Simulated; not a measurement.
Task: Isoelectronic series with 60 electrons, all held in the configuration [Kr] 4d10 4f13 5s1, which need not be the ground one along the series. All-electron calculation, Dirac Kohn-Sham, LDA (Slater exchange, Perdew-Wang correlation), spin-unpolarised, spherical densities, finite nucleus; open shells are shared between the two j in proportion to 2j + 1; Fermi nuclear charge, rms radius of each element as measured or else 0.836 A^(1/3) + 0.57 fm. Program: a radial shooting solver on a logarithmic mesh with Libxc functionals. Total energies (hartree) and mean radii <r> (bohr) (* marks an orbital that is empty in some or all of the ions):

ion,E (hartree),5p3/2*,5p1/2*,5s1/2,4f7/2
Tl21+,-20097.6832,0.8532,0.8037,0.7787,0.4392
Bk37+,-31487.3028,0.6002,0.5510,0.5438,0.3070
Db45+,-38549.1969,0.5230,0.4713,0.4680,0.2684

Estimate the row of Ac29+.

Result: E (hartree) -25378.5453; 5p3/2* 0.7041; 5p1/2* 0.6558; 5s1/2 0.6425; 4f7/2 0.3601.

Run times: 4 timed runs behind this took 0.13 to 0.15 s of wall time each, on one thread (processor not recorded).
